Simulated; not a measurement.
A set of 12 reactions (ligand exchange), with CCSD(T)/CBS values in kJ/mol:

```tsv
reaction	ΔE
`C/C=N\[SiH2]Cl` + `CCO` → `CCO[SiH2]Cl` + `CC=N`	-61.1
`B[SiH2]C` + `C[SeH]` → `B[Se]C` + `C[SiH3]`	-128.8
`[SiH3]C(Cl)(Cl)[TeH]` + PH₃ → `P[TeH]` + `[SiH3]C(Cl)Cl`	-67.1
`C[O][GeH]([F])[S]C` + H–F → `C[S][GeH]([F])[F]` + CH₃OH	-16.0
`CB(C)O` + `OCF` → `CB(O)OCF` + CH₄	-129.1
`BO[SiH2][GeH3]` + CH₃OH → `CO[SiH2][GeH3]` + `BO`	-5.3
`O[C@@H](F)[Si@H](O)F` + `[NH2][GeH3]` → `O[SiH](F)[NH][GeH3]` + `OCF`	-114.3
`C[SiH](O)CS` + H₂S → `C[SiH](S)CS` + H₂O	33.1
`CBCC#CC` + `C=N` → `C=NBC` + `CC#CC`	-104.1
`CB[SiH3]` + CH₃NH₂ → `CNB[SiH3]` + CH₄	-164.3
`[CH3][GaH][S]S` + NH₃ → `[CH3][GaH][NH2]` + `SS`	48.3
`[CH3][Sn]([CH3])([F])[Cl]` + H–F → `[CH3][Sn]([CH3])([F])[F]` + HCl	34.8
```

Program: an electronic-structure code. Geometries: PBE0-D4/def2-TZVP. ΔE: electronic, gas phase. CCSD(T)/CBS is the MP2 limit (def2-TZVPP, def2-QZVPP) plus CCSD(T) − MP2 in def2-TZVPP, frozen cores. This one scheme is used for every species. DFT in def2-TZVPP. B3LYP here is the variant with VWN-RPA as its local correlation; programs differ in this. Elements past krypton have def2 core potentials. For Ga, Ge, Se, Sn, Te outer-core shells are correlated without core-valence functions, which leaves a few kJ/mol of doubt a bond. Scalar relativity is left out up to krypton. One conformer a species, not always the lowest.

Question: Give the mean, mean absolute and largest difference (level minus CCSD(T)/CBS, kJ/mol) for: B3LYP-D4, ωB97X-V, ωB97M-V, PBE, r2SCAN, PBE0, B3LYP, HF/def2-TZVPP, MP2/def2-TZVPP, SCS-MP2/def2-TZVPP, CCSD/def2-TZVPP, CCSD(T)/def2-TZVPP, HF/def2-QZVPP, SCS-MP2/def2-QZVPP. (Estimate.)

Answer: the program gave:
```tsv
level	mean	mean absolute	largest
B3LYP-D4	-1.8	5.6	-15.1
ωB97X-V	-0.8	4.6	-9.6
ωB97M-V	-1.0	3.5	-8.9
PBE	-1.5	8.6	18.5
r2SCAN	-2.6	5.6	-12.3
PBE0	-1.4	6.6	-19.5
B3LYP	-4.3	8.5	-21.2
HF/def2-TZVPP	-4.6	12.5	-32.9
MP2/def2-TZVPP	-0.6	3.5	-8.6
SCS-MP2/def2-TZVPP	-1.4	3.0	5.4
CCSD/def2-TZVPP	-1.1	3.4	7.4
CCSD(T)/def2-TZVPP	-0.7	1.7	4.7
HF/def2-QZVPP	-5.0	13.3	-33.0
SCS-MP2/def2-QZVPP	-1.2	2.1	-4.8
```

The largest T1 diagnostic in the set is 0.014, for `C=NBC` (customary mark 0.02).

CCSD(T)/CBS is a level of theory with its own doubt, and the functionals carry their triple-zeta basis error, so these figures describe this set and don't rank the functionals.

Wall times of runs on species here (2 to 15 atoms): PBE0-D4/def2-TZVPP single point (44 runs), 0.15 to 6 s each on 2 to 4 threads, plus one NVIDIA H100 GPU for one of the runs; wB97X-V/def2-TZVPP single point (44 runs), 0.4 to 15 s each on 2 to 4 threads, plus one NVIDIA H100 GPU for one of the runs; PBE0-D4/def2-TZVP relaxation (44 runs), 0.6 to 99 s each on 2 to 4 threads, plus one NVIDIA H100 GPU for 3 of the runs; PBE0-D4/def2-TZVP vibrational analysis (36 runs), 0.8 s to 5.1 min each on 2 to 4 threads, plus one NVIDIA H100 GPU for one of the runs. They ran on various AMD EPYC, Arm Neoverse and Intel Xeon processors (where recorded). Some hosts and some GPUs were shared, and the program was a development build.
